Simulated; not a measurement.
Spin polarisation of the 6d2 shell in Th. Start: [Rn] 6d(up 1, down 1) 7s2; electrons of 6d are moved from spin down to spin up, other shells keep equal spins. All-electron calculation, non-relativistic Kohn-Sham, PBE, spin-polarised, spherical densities, point nucleus. Program: a radial shooting solver on a logarithmic mesh with Libxc functionals.

moment (Bohr magnetons)  E - E(0) (eV)  e(6d up) (eV)  e(6d down) (eV)  7s down minus up (eV)
0                                0.000         -4.607           -4.607                  0.000
0.5                             -0.030         -4.724           -4.483                  0.117
1                               -0.121         -4.832           -4.349                  0.234
1.5                             -0.271         -4.931           -4.208                  0.350
2                               -0.482         -5.020           -4.058                  0.466

At moment 2 the spin-polarisation energy is -0.482 eV and the 6d exchange splitting 0.963 eV, that is 0.481 eV per Bohr magneton; E = -I m^2/4 would give I = 0.482 eV.

Timing: 5 timed runs behind this took 0.23 to 0.27 s of wall time each (median 0.25 s), on one thread (processor not recorded).
